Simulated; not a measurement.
Isomers of CH3BN2. Gas-phase values, no solvent. One relaxed conformer stands for each flexible species; it need not be the lowest. Strings in code marks are SMILES.

Quantity: electronic energy of isomers of CH3BN2 relative to `N#CBN`, in kJ/mol. The restricted reference of `[H]/N=C\B=N` and `N=C=BN` is unstable towards unrestricted orbitals.

A: `[H]/N=B/N=C`
B: `[H]/N=C\B=N`
C: `BN=C=N`
D: `N=C=BN`
E: `[H]/N=C\N=B`
F: `BNC#N`

Question: Order them by electronic energy of isomers of CH3BN2 relative to `N#CBN` (lowest first) at the level frozen-core CCSD(T)/cc-pVTZ // r2SCAN-D4/def2-TZVP.

Answer: F (118.3 kJ/mol), A (127.4 kJ/mol), C (154.5 kJ/mol), B (157.7 kJ/mol), E (160.3 kJ/mol), D (273.4 kJ/mol)
